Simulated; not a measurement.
The nobelium ion No33+, 69 electrons, occupied as [Xe] 4f14 5d1 (the NIST ground configuration). All-electron calculation, scalar-relativistic Kohn-Sham, MS2 meta-GGA, spin-unpolarised, spherical densities, finite nucleus; meta-GGA in the generalised Kohn-Sham scheme; Fermi nuclear charge, rms radius 5.9 fm (estimated from 0.836 A^(1/3) + 0.57 fm). Program: a radial shooting solver on a logarithmic mesh with Libxc functionals.

Radial electron density D(r) = 4 pi r^2 rho(r):

r (bohr),D(r) (e/bohr)
0.001598,64.44
0.001831,73.67
0.002081,83.00
0.002384,93.45
0.002709,103.6
0.003079,113.8
0.003528,124.2
0.004009,133.4
0.004557,141.3
0.005221,147.8
0.005934,151.8
0.006798,153.3
0.007726,152.1
0.008781,148.7
0.01006,143.4
0.01143,137.9
0.0131,133.4
0.01489,132.2
0.01692,135.5
0.01939,144.9
0.02204,158.7
0.02504,175.5
0.02869,192.7
0.03261,203.9
0.03736,206.5
0.04246,199.2
0.04826,185.2
0.05529,169.6
0.06284,162.2
0.07142,166.3
0.08183,181.4
0.093,196.9
0.1066,201.9
0.1211,189.1
0.1376,163.7
0.1577,137.9
0.1792,128.1
0.2053,135.0
0.2334,146.1
0.2652,146.1
0.3039,126.7
0.3454,97.07
0.3925,69.13
0.4497,49.29
0.5111,38.33
0.5856,28.96
0.6656,19.51
0.7564,10.71
0.8667,4.322
0.985,1.384
1.119,0.3263
1.283,0.04844
1.458,0.005463
1.67,0.0003409

D(r) has 4 maxima, at r = 0.00685, 0.0362, 0.103, 0.249 bohr, and minima at 0.0145, 0.0644, 0.181 bohr, inside which lie 1.81, 10.70, 30.29 electrons.

Time and hardware: the run behind this took 0.17 s of wall time on one thread of Arm Neoverse N1. The host was shared, so the time is rough.
